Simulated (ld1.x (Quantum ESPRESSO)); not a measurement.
Results of a calculation; reference values are marked as such.
# Hardness and transferability of assorted potentials

Generated with ld1.x 7.5 (TM, RRKJ, ultrasoft, PAW), atompaw 4.2 or ONCVPSP 4.0.1. The cutoff is in Ry: for ld1.x and atompaw files where the sum of valence levels is converged to 10 mRy in a Bessel basis, for ONCV files where the hardest occupied wave has 1 mHa per electron of residual kinetic energy. The error is the largest all-electron minus pseudo excitation energy over each file’s own four to seven test configurations (ionisations up to +4, promotions, holes and added fractions of an electron), all of which were solved. The labels leave out finer settings (local radius, basis sizes, second energies), which also bear on the numbers. Spin-polarised tests are not counted. The rows are a selection from randomly drawn settings: files with unsolved tests, undetermined cutoffs or missed reference levels are left out.

A true bound ghost makes a file unfit for plane-wave use even where its test errors are small: the radial tests pick states by their node count and pass the ghost by.

```tsv
element	potential	cutoff (Ry)	largest error (meV)	bound ghosts
He	ultrasoft, PW91, non-relativistic, rc 0.88/0.72 (sp), local p, core correction no, reference 1s2	50	+9.9	none
O	ultrasoft, PBE, non-relativistic, rc 0.85/1.80/1.35 (spd), local smoothed, core correction no, reference 2s2 2p2	35	+449	none
As	ultrasoft, PBEsol, scalar-relativistic, rc 1.70/1.85/1.60 (spd), local smoothed, core correction yes, reference 4s1.75 4p3.25	10	-130	d
In	ultrasoft, PBE, scalar-relativistic, rc 2.00/1.80/1.75 (spd), local smoothed, core correction yes, reference 4p6 4d10 5s2 5p0	45	-28	none
Ta	RRKJ, LDA (PZ), non-relativistic, rc 2.95/4.15/2.55 (spd), local s, core correction yes, reference 5d3 6s1 6p1	21	-696	none
Cm	TM, PBEsol, scalar-relativistic, rc 1.65/2.15/3.55/0.90 (spdf), local s, core correction yes, reference 5f7 6s2 6p6 6d0 7s0 7p0	260	+767	none
```

Question: Fill in the row for K: TM, PBEsol, scalar-relativistic, rc 1.10/1.30/3.00 (spd), local d, core correction no, reference 3s2 3p6 3d0 4s0 4p0.

Answer: cutoff 80 Ry, largest error +386 meV, bound ghosts: none.

Question: Fill in the row for B: TM, PBE, scalar-relativistic, rc 1.45/2.40/1.85 (spd), local s, core correction no, reference 2s2 2p1.

Answer: cutoff 21 Ry, largest error +153 meV, bound ghosts: none.

Timing: 8 timed runs behind this needed 0.54 to 4.8 s of wall time each (median 2.1 s), on one thread (processor not recorded).
